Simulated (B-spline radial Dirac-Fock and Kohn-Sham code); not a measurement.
**Core-hole lifetimes of Sg**

System: atomic seaborgium, [Rn] 5f14 6d4 7s2 (predicted ground configuration).

Input file task.json (cfg lists n, l and occupation; rrms is the nuclear radius in fm):

```json
{"items": [{
  "Z": 106,
  "q": 0,
  "cfg": [[1, 0, 2], [2, 0, 2], [2, 1, 6], [3, 0, 2], [3, 1, 6], [3, 2, 10], [4, 0, 2], [4, 1, 6], [4, 2, 10], [4, 3, 14], [5, 0, 2], [5, 1, 6], [5, 2, 10], [5, 3, 14], [6, 0, 2], [6, 1, 6], [6, 2, 4], [7, 0, 2]],
  "A": 269,
  "rrms": 5.9666,
  "do": ["binding", "quiet", "decay"],
  "holes": ["K", "L1", "L2", "L3", "M1", "M2", "M3", "M4", "M5", "N1", "N2", "N3", "N4", "N5", "N6", "N7"]
}]}
```

Launch: `python xray_run.py task.json out`

Calculated with a radial B-spline solver, using independent-particle rates on relativistic LDA orbitals of the hole state (multipoles up to L = 3, Coulomb Auger matrix elements, transition energies from Dirac-Fock).

Partial widths are in eV. Coster-Kronig decay leaves a hole in the same principal shell; its rates are the weakest part of the model, often 1.5 to 2.5 times too large and more for N holes. Holes without an open Auger channel, or with an unreliable SCF state, are not listed.

```
hole  radiative  Auger  Coster-Kronig  total  fluorescence yield  lifetime (fs)
   K        159   2.82              0    162               0.983        0.00407
  L1       5.23   2.47           12.6   20.3               0.258         0.0325
  L2       8.59   3.18           2.50   14.3               0.602         0.0461
  L3       6.92   5.44              0   12.4               0.560         0.0533
  M1      0.294   2.02           19.2   21.6              0.0136         0.0305
  M2      0.292   2.09           15.0   17.4              0.0168         0.0379
  M3      0.329   3.35           10.0   13.7              0.0240         0.0481
  M4      0.468   4.65          0.604   5.73              0.0817          0.115
  M5      0.422   5.05              0   5.47              0.0771          0.120
  N1     0.0232  0.759           13.9   14.7             0.00158         0.0447
  N2     0.0265  0.804           13.7   14.5             0.00183         0.0454
  N3     0.0168  0.961           9.76   10.7             0.00156         0.0613
  N4     0.0124   1.14           5.83   6.98             0.00177         0.0943
  N5    0.00975   1.31           5.41   6.72             0.00145         0.0979
  N6   0.000443   1.22        0.00424   1.22            0.000363          0.540
  N7   0.000382   1.29              0   1.29            0.000297          0.512
```
